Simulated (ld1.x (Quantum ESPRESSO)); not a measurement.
**How hard is this thorium TM potential?**

```json
{
  "Element": "Th",
  "Generator": "ld1.x (Quantum ESPRESSO) 7.5",
  "Type": "norm-conserving Troullier–Martins (Kleinman–Bylander form)",
  "Functional": "PW91",
  "Relativity": "scalar-relativistic",
  "Frozen core": "[Rn]",
  "Valence charge": "4",
  "Reference configuration": "5f0 6d2 7s2 7p0",
  "Partial waves": "7s (bound): rc 3.40 bohr; 6d (bound): rc 4.20 bohr; 5f (bound, empty): rc 1.95 bohr; 7p (bound, empty): rc 3.75 bohr",
  "Local potential": "the p channel",
  "Core correction": "a·sin(br)/r model core, default radius (core density twice the valence density)"
}
```

The pseudo-atom Hamiltonian at the reference potential is diagonalised in spherical Bessel functions j_l(qr) that vanish at 20 bohr, with q² up to the cutoff. All-electron valence levels (Ry): 7s -0.3275, 6d -0.2294, 5f -0.2828, 7p -0.0947.

**Question.** How do the lowest levels (Ry) of each channel move with the cutoff, and are there ghosts?

**Answer.**

```json
{"cutoff (Ry)": "8", "s #1": "-0.8661", "s #2": "-0.3272", "d #1": "-0.2275", "f #1": "0.0979", "f #2": "0.1992", "p #1": "-0.0945", "Σ f·Δε (mRy)": "4.5"}
{"cutoff (Ry)": "10", "s #1": "-0.8674", "s #2": "-0.3274", "d #1": "-0.2292", "f #1": "0.0978", "f #2": "0.1991", "p #1": "-0.0945", "Σ f·Δε (mRy)": "0.6"}
{"cutoff (Ry)": "12", "s #1": "-0.8676", "s #2": "-0.3274", "d #1": "-0.2294", "f #1": "0.0978", "f #2": "0.1990", "p #1": "-0.0946", "Σ f·Δε (mRy)": "0.3"}
{"cutoff (Ry)": "15", "s #1": "-0.8678", "s #2": "-0.3275", "d #1": "-0.2294", "f #1": "0.0978", "f #2": "0.1988", "p #1": "-0.0946", "Σ f·Δε (mRy)": "0.1"}
{"cutoff (Ry)": "400", "s #1": "-0.8685", "s #2": "-0.3275", "d #1": "-0.2294", "f #1": "-0.2828", "f #2": "0.0984", "p #1": "-0.0947", "Σ f·Δε (mRy)": "0.0"}
```

Result: ghost state, extra bound levels that the all-electron valence spectrum of the same l lacks: s at -11.8 eV (a true bound ghost makes a file unfit for plane-wave use); 10 mRy is reached at 8 Ry and 1 mRy at 10 Ry.

The cutoffs count occupied waves only; the empty 5f level needs 70 Ry at the loose tolerance. 1 of 7 tests not solved or not reliable.

Time and hardware: the run behind this took 3.4 s on one thread (processor not recorded).
